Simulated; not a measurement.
Total energies of Ti(C5H4CCH)Cl3 (C₇H₅Cl₃Ti) from the program at PBE0-D4/def2-TZVP, gas phase (1 Eh = 27.2114 eV = 2625.5 kJ/mol). The reference geometry is relaxed at PBE0-D4/def2-SVP.

```
atom    x (Å)    y (Å)    z (Å)
 Ti1  -1.3266  -0.5178  -0.0208
  C2   0.7241   0.6158  -0.0128
  C3   0.7037   2.0305  -0.1213
  C4   0.7022   3.2389  -0.2155
  C5   0.7536  -0.3129  -1.0970
  C6   0.6816  -1.6114  -0.5593
  C7   0.6147  -1.5039   0.8557
  C8   0.6497  -0.1382   1.1962
  H9   0.6894   4.3104  -0.2985
 H10   0.7767  -0.0443  -2.1506
 H11   0.6293  -2.5373  -1.1293
 H12   0.5021  -2.3334   1.5518
 H13   0.5801   0.2859   2.1951
Cl14  -2.2836   0.5627   1.6380
Cl15  -2.2819  -2.5018  -0.0049
Cl16  -2.1151   0.4567  -1.8270
```

| state | geometry | energy (Eh) |
| --- | --- | --- |
| charge 0 singlet | reference | -2499.16102 |
| charge 1 doublet | reference | -2498.82957 |
| charge 1 doublet | relaxed at PBE0-D4/def2-SVP | -2498.83777 |
| free Ti atom (triplet) | – | -849.14317 |
| free C atom (triplet) | – | -37.80537 |
| free H atom (doublet) | – | -0.50104 |
| free Cl atom (doublet) | – | -459.99739 |

Question: Work out the vertical ionisation energy to the doublet.

Answer: E(charge 1 doublet) − E(charge 0 singlet) = -2498.82957 − (-2499.16102) = 0.33145 Eh = 9.02 eV. For comparison, −ε of the highest occupied level is 7.45 eV at this level, 1.57 eV less.

Question: How much does the charge 1 doublet relax, and what is the adiabatic ionisation energy?

Answer: Relaxation: -2498.82957 − (-2498.83777) = 0.00820 Eh = 0.22 eV. Adiabatic ionisation energy: 0.32325 Eh = 8.80 eV, without zero-point energy. 

Question: What is the binding energy per atom against free atoms?

Answer: Atoms: 1 × (-849.14317) + 7 × (-37.80537) + 5 × (-0.50104) + 3 × (-459.99739) = -2496.27813 Eh. Binding: -2496.27813 − (-2499.16102) = 2.88289 Eh = 78.45 eV, or 4.90 eV for each of 16 atoms (no zero-point energy, no counterpoise term).

Run times: 3 timed runs behind this (PBE0-D4/def2-TZVP single point; inputs of 16 atoms) needed 33 to 58 s of wall time each, on 4 threads of Arm Neoverse V2. Launch command: `dft run in.yaml --threads 4 --pin off --events-out ev --progress --plain --max-ram 6963MiB`. The hosts were shared with other jobs. The program was a development build.
